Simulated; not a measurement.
Species: Bk XLI. Configuration: [Kr] 4d10 4f11 (the NIST ground configuration).

Calculated with a radial shooting solver on a logarithmic mesh with Libxc functionals: Dirac Kohn-Sham, PBE, spin-unpolarised, spherical densities, finite nucleus; open shells fill j = l - 1/2 first; Fermi nuclear charge, rms radius 5.82 fm (estimated from 0.836 A^(1/3) + 0.57 fm).

Energy parts (Ry):
part                        energy
total                  -62640.8696
kinetic                 79338.5192
electron-nucleus      -157562.3102
Hartree                 16520.6063
exchange-correlation     -937.6849

Orbitals (lengths in bohr, moments of r in powers of bohr; r(max) is where P^2 peaks):
| orbital | occ. | eigenvalue (Ry) | r(max) |
|---|---|---|---|
| 1s1/2 | 2 | -9790.409 | 0.007361 |
| 2s1/2 | 2 | -1954.341 | 0.04471 |
| 2p1/2 | 2 | -1894.433 | 0.03137 |
| 2p3/2 | 4 | -1526.863 | 0.04097 |
| 3s1/2 | 2 | -580.3031 | 0.1264 |
| 3p1/2 | 2 | -552.5294 | 0.1165 |
| 3p3/2 | 4 | -466.1369 | 0.1353 |
| 3d3/2 | 4 | -422.2707 | 0.1036 |
| 3d5/2 | 6 | -405.2409 | 0.1085 |
| 4s1/2 | 2 | -225.2074 | 0.2778 |
| 4p1/2 | 2 | -212.3676 | 0.2727 |
| 4p3/2 | 4 | -187.8735 | 0.3068 |
| 4d3/2 | 4 | -167.5465 | 0.2923 |
| 4d5/2 | 6 | -162.9616 | 0.3016 |
| 4f5/2 | 6 | -136.7194 | 0.2491 |
| 4f7/2 | 5 | -135.3928 | 0.2529 |

The highest occupied level is 4f7/2 at -1842.1 eV. Summed over all electrons, <r^2> = 3.487 bohr^2, which gives a Langevin (diamagnetic) susceptibility term of -2.76 x 10^-6 cm^3/mol. The electron density at the nucleus is 9.429e+06 e/bohr^3. The density falls to 0.001 e/bohr^3 at r = 0.97 bohr.

Run on one thread of a shared host, so times are rough (Arm Neoverse V1): 0.12 s of CPU time, 0.12 s wall, 14 iterations on 2189 mesh points.
